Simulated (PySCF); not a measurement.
NICS in rings of unrelated molecules.

NICS is the negative of the GIAO shielding at a point without a nucleus: at the ring centre (0) and 1 Å above and below it (1); zz is the component along the ring normal. Level: GIAO PBE0/pcSseg-1 (PySCF, non-relativistic, gas phase) on the GFN2-xTB geometries, one conformer each. Atom numbers follow the mapped SMILES.

Question: Order these rings by mean NICS(1)zz, lowest (most negative) first (ppm).
A. ring C4–C6–Si7–O8–Si9 in `[O:1]=[C:2]([OH:3])[C@:4]1([F:5])[CH2:6][SiH2:7][O:8][SiH2:9]1`
B. ring C4–C5–S6–C7–C8 in `[CH3:1][C:2](=[O:3])[c:4]1[cH:5][s:6][cH:7][c:8]1[S:9][SiH3:10]`
C. ring C5–C7–O8–Si9 in `[O:1]=[C:2]([SiH3:3])[O:4][C@:5]1([F:6])[CH2:7][O:8][SiH2:9]1`
D. ring C3–Si5–O6–C7–Si9 in `[CH3:1][O:2][C@:3]1([F:4])[SiH2:5][O:6][C:7](=[O:8])[SiH2:9]1`
E. ring C4–Si5–C7–Si8 in `[O:1]=[C:2]([OH:3])[C@@H:4]1[Si@H:5]([F:6])[CH2:7][Si@@H:8]1[OH:9]`
F. ring C2–C3–C4–C5–S10 in `[OH:1][c:2]1[cH:3][cH:4][c:5]([Si@@H:6]2[CH2:7][CH2:8][S:9]2)[s:10]1`
G. ring C3–C4–C5–C6–S10 in `[O:1]=[CH:2][c:3]1[cH:4][cH:5][c:6]([CH2:7][S:8][SiH3:9])[s:10]1`

Answer: B (-24.3), G (-22.8), F (-21.6), A (-3.2), D (0.0), C (1.9), E (4.1).

```csv
SMILES,ring,NICS(0),NICS(1),NICS(1)zz,HOMA,rms pucker (Å),ring atoms with four or more neighbours
CC(=O)c1cscc1S[SiH3],5-membered ring with S; formal bonds all aromatic,-12.3,-11.0,-24.3,0.77,0.01,0
O=Cc1ccc(CS[SiH3])s1,5-membered ring with S; formal bonds all aromatic,-10.9,-10.4,-22.8,0.86,0.00,0
Oc1ccc([Si@@H]2CCS2)s1,5-membered ring with S; formal bonds all aromatic,-11.6,-9.9,-21.6,0.76,0.00,0
O=C(O)[C@]1(F)C[SiH2]O[SiH2]1,5-membered ring with O and 2 Si; formal bonds all single,-5.0,-2.6,-3.2,–,0.17,4
CO[C@]1(F)[SiH2]OC(=O)[SiH2]1,5-membered ring with O and 2 Si; formal bonds all single,-1.1,-1.5,0.0,–,0.05,3
O=C([SiH3])O[C@]1(F)CO[SiH2]1,4-membered ring with O and Si; formal bonds all single,-1.2,-0.3,1.9,–,0.02,3
O=C(O)[C@@H]1[Si@H](F)C[Si@@H]1O,4-membered ring with 2 Si; formal bonds all single,1.5,-1.2,4.1,–,0.07,4
```

NICS(0) gives another order. The isotropic NICS(1) gives another order. HOMA uses Krygowski's 1993 parameters; it is left out where a ring has a four-coordinate atom, a triple bond, no multiple bond or a kind of bond without parameters. NICS(1) and NICS(1)zz are means over the two faces.

Cost: 7 timed runs behind this (PBE0/pcSseg-1 NMR shielding; inputs of 16 to 18 atoms) took 39 to 71 s of wall time each (median 51 s), on one thread of Arm Neoverse V1 or Arm Neoverse V2. The hosts were shared with other jobs, which can slow a run.
